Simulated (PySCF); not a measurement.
Magnetic shielding above rings: a mixed set.

NICS is the negative of the GIAO shielding at a point without a nucleus: at the ring centre (0) and 1 Å above and below it (1); zz is the component along the ring normal. Level: GIAO PBE0/pcSseg-1 (PySCF, non-relativistic, gas phase) on the GFN2-xTB geometries, one conformer each. Atom numbers follow the mapped SMILES.

Question: Order these rings by mean NICS(1)zz, lowest (most negative) first (ppm).
A. ring C5–C6–C7–C8–C10–C11 in `[O:1]=[S:2](=[O:3])([Cl:4])[c:5]1[cH:6][cH:7][c:8]([SiH3:9])[cH:10][cH:11]1`
B. ring C3–C4–N5–C6–C8 in `[CH:1]#[C:2][c:3]1[cH:4][n-:5][c:6]([SiH3:7])[cH:8]1` (charge -1)
C. ring C3–N4–C5–N6–N7 in `[CH3:1][O:2][c:3]1[n:4][cH:5][n:6][n:7]1[SiH3:8]`
D. ring C3–C4–C5–C9–S10 in `[CH:1]#[C:2][c:3]1[cH:4][c:5]2[s:6][cH:7][cH:8][c:9]2[s:10]1`
E. ring C4–O5–C6–C7–C8 in `[O:1]=[C:2]([F:3])[c:4]1[o:5][cH:6][cH:7][c:8]1[F:9]`
F. ring C2–C3–C4–S5–C6–C11 in `[O:1]=[C:2]1[CH2:3][CH2:4][S:5][C@H:6]([C:7]([F:8])([F:9])[F:10])[CH2:11]1`
G. ring P2–C3–C4–P5–C6–C7 in `[CH3:1][P:2]1[CH2:3][CH2:4][PH2+:5][CH2:6][CH2:7]1` (charge +1)

Answer: B (-30.0), A (-28.0), C (-26.0), E (-23.6), D (-20.7), F (0.5), G (4.4).

```tsv
SMILES	ring	NICS(0)	NICS(1)	NICS(1)zz	HOMA	rms pucker (Å)	ring atoms with four or more neighbours
C#Cc1c[n-]c([SiH3])c1	5-membered ring with N; formal bonds all aromatic	-12.1	-11.8	-30.0	0.94	0.00	0
O=S(=O)(Cl)c1ccc([SiH3])cc1	6-membered carbocycle; formal bonds all aromatic	-9.1	-11.6	-28.0	0.99	0.00	0
COc1ncnn1[SiH3]	5-membered ring with 3 N; formal bonds all aromatic	-10.8	-10.2	-26.0	0.88	0.00	0
O=C(F)c1occc1F	5-membered ring with O; formal bonds all aromatic	-13.3	-9.9	-23.6	0.59	0.00	0
C#Cc1cc2sccc2s1	5-membered ring with S; formal bonds all aromatic	-11.4	-9.8	-20.7	0.80	0.00	0
O=C1CCS[C@H](C(F)(F)F)C1	6-membered ring with S; formal bonds all single	-1.1	-1.5	0.5	–	0.26	4
CP1CC[PH2+]CC1	6-membered ring with 2 P; formal bonds all single	-3.2	-2.7	4.4	–	0.31	5
```

NICS(0) gives another order. The isotropic NICS(1) gives another order. Over the 5 rings with a HOMA value its correlation coefficient with NICS(1)zz is -0.66. HOMA uses Krygowski's 1993 parameters; it is left out where a ring has a four-coordinate atom, a triple bond, no multiple bond or a kind of bond without parameters. NICS(1) and NICS(1)zz are means over the two faces.

Cost: 7 timed runs behind this (PBE0/pcSseg-1 NMR shielding; inputs of 11 to 20 atoms) took 20 to 67 s of wall time each (median 60 s), on one thread of various AMD EPYC and Arm Neoverse processors (where recorded). Some hosts were shared, so the times are rough.
